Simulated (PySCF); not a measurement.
Isomers of C6H14N2, mass 114.116 u with the commonest isotopes. Method used: PBE0/pcSseg-1 in PySCF (dipole) on a GFN2-xTB geometry, gas phase. One conformer each, none proved a minimum here; rigid rotors.

Task: Order these by dipole moment, largest first.
A. `[CH3:1][CH2:2][CH2:3][NH:4][NH:5][CH:6]1[CH2:7][CH2:8]1` with C1–C2–C3–N4 74°, C2–C3–N4–N5 -177°, C3–N4–N5–C6 -83°, N4–N5–C6–C7 -141°
B. `[CH2:1]=[CH:2][CH2:3][NH:4][N:5]([CH3:6])[CH2:7][CH3:8]` with C1–C2–C3–N4 -130°, C2–C3–N4–N5 -179°, C3–N4–N5–C6 -146°, N4–N5–C7–C8 -165°
C. `[CH3:1][CH2:2][NH:3][N:4]1[CH2:5][CH2:6][CH2:7][CH2:8]1` with C1–C2–N3–N4 -173°, C2–N3–N4–C5 151°, N3–N4–C5–C6 123°, N4–C5–C6–C7 28°, C5–C6–C7–C8 -38°, C6–C7–C8–N4 36°
D. `[CH2:1]=[CH:2][N:3]([CH2:4][CH2:5][CH3:6])[NH:7][CH3:8]` with C1–C2–N3–C4 159°, C2–N3–C4–C5 -74°, N3–C4–C5–C6 -178°, C2–N3–N7–C8 -91°

Result: A (1.63 D), C (1.44 D), B (1.32 D), D (0.54 D).

Task: Order these by out-of-plane moment Σ m c² = (Ia + Ib − Ic)/2, largest first.
A. `[CH2:1]=[CH:2][CH2:3][NH:4][N:5]([CH3:6])[CH2:7][CH3:8]` with C1–C2–C3–N4 -130°, C2–C3–N4–N5 -179°, C3–N4–N5–C6 -146°, N4–N5–C7–C8 -165°
B. `[CH3:1][C@H:2]1[CH2:3][CH2:4][CH2:5][NH:6][N:7]1[CH3:8]` with C1–C2–C3–C4 178°, C2–C3–C4–C5 -52°, C3–C4–C5–N6 54°, C4–C5–N6–N7 -61°
C. `[CH3:1][CH2:2][NH:3][N:4]1[CH2:5][CH2:6][CH2:7][CH2:8]1` with C1–C2–N3–N4 -173°, C2–N3–N4–C5 151°, N3–N4–C5–C6 123°, N4–C5–C6–C7 28°, C5–C6–C7–C8 -38°, C6–C7–C8–N4 36°
D. `[CH2:1]=[CH:2][N:3]([CH2:4][CH2:5][CH3:6])[NH:7][CH3:8]` with C1–C2–N3–C4 159°, C2–N3–C4–C5 -74°, N3–C4–C5–C6 -178°, C2–N3–N7–C8 -91°
E. `[CH3:1][CH:2]([CH3:3])[N:4]([NH2:5])[CH:6]1[CH2:7][CH2:8]1` with C1–C2–N4–N5 65°, C2–N4–N5–H -154° and 88°, C2–N4–C6–C7 147°
F. `[CH3:1][CH2:2][CH2:3][NH:4][NH:5][CH:6]1[CH2:7][CH2:8]1` with C1–C2–C3–N4 74°, C2–C3–N4–N5 -177°, C3–N4–N5–C6 -83°, N4–N5–C6–C7 -141°

Result: E (62.01 u·Å²), F (32.72 u·Å²), D (28.20 u·Å²), A (24.35 u·Å²), C (20.63 u·Å²), B (16.78 u·Å²).

Task: Order these by radius of gyration √(Σ m r²/M), smallest first.
A. `[CH2:1]=[CH:2][CH2:3][NH:4][N:5]([CH3:6])[CH2:7][CH3:8]` with C1–C2–C3–N4 -130°, C2–C3–N4–N5 -179°, C3–N4–N5–C6 -146°, N4–N5–C7–C8 -165°
B. `[CH3:1][CH2:2][CH2:3][NH:4][NH:5][CH:6]1[CH2:7][CH2:8]1` with C1–C2–C3–N4 74°, C2–C3–N4–N5 -177°, C3–N4–N5–C6 -83°, N4–N5–C6–C7 -141°
C. `[CH3:1][CH:2]([CH3:3])[N:4]([NH2:5])[CH:6]1[CH2:7][CH2:8]1` with C1–C2–N4–N5 65°, C2–N4–N5–H -154° and 88°, C2–N4–C6–C7 147°
D. `[CH3:1][C@H:2]1[CH2:3][CH2:4][CH2:5][NH:6][N:7]1[CH3:8]` with C1–C2–C3–C4 178°, C2–C3–C4–C5 -52°, C3–C4–C5–N6 54°, C4–C5–N6–N7 -61°
E. `[CH3:1][CH2:2][NH:3][N:4]1[CH2:5][CH2:6][CH2:7][CH2:8]1` with C1–C2–N3–N4 -173°, C2–N3–N4–C5 151°, N3–N4–C5–C6 123°, N4–C5–C6–C7 28°, C5–C6–C7–C8 -38°, C6–C7–C8–N4 36°

Result: D (1.888 Å), C (2.017 Å), E (2.202 Å), A (2.417 Å), B (2.445 Å).

| SMILES | point group | Ia (u·Å²) | Ib (u·Å²) | Ic (u·Å²) | κ | μa (D) | μb (D) | μc (D) |
| --- | --- | --- | --- | --- | --- | --- | --- | --- |
| C=CCNN(C)CC | C1 | 106.31 | 584.93 | 642.54 | -0.96 | 0.60 | 0.80 | 0.86 |
| CCNN1CCCC1 | C1 | 91.17 | 483.01 | 532.91 | -0.96 | 0.68 | 0.82 | 0.98 |
| CC(C)N(N)C1CC1 | C1 | 151.15 | 375.07 | 402.21 | -0.91 | 1.08 | 0.16 | 1.07 |
| C[C@H]1CCCNN1C | C1 | 176.94 | 246.62 | 390.00 | -0.03 | 0.03 | 1.03 | 1.04 |
| CCCNNC1CC1 | C1 | 77.06 | 637.68 | 649.29 | -1.00 | 1.06 | 0.44 | 1.15 |
| C=CN(CCC)NC | C1 | 162.50 | 426.96 | 533.06 | -0.78 | 0.43 | 0.32 | 0.04 |

Cost: 6 timed runs behind this (PBE0/pcSseg-1 NMR shielding; inputs of 22 atoms) took 23 s to 2 min of wall time each (median 41 s), on one thread of Arm Neoverse V1 (where recorded). Some hosts were shared with other jobs, which can slow a run.
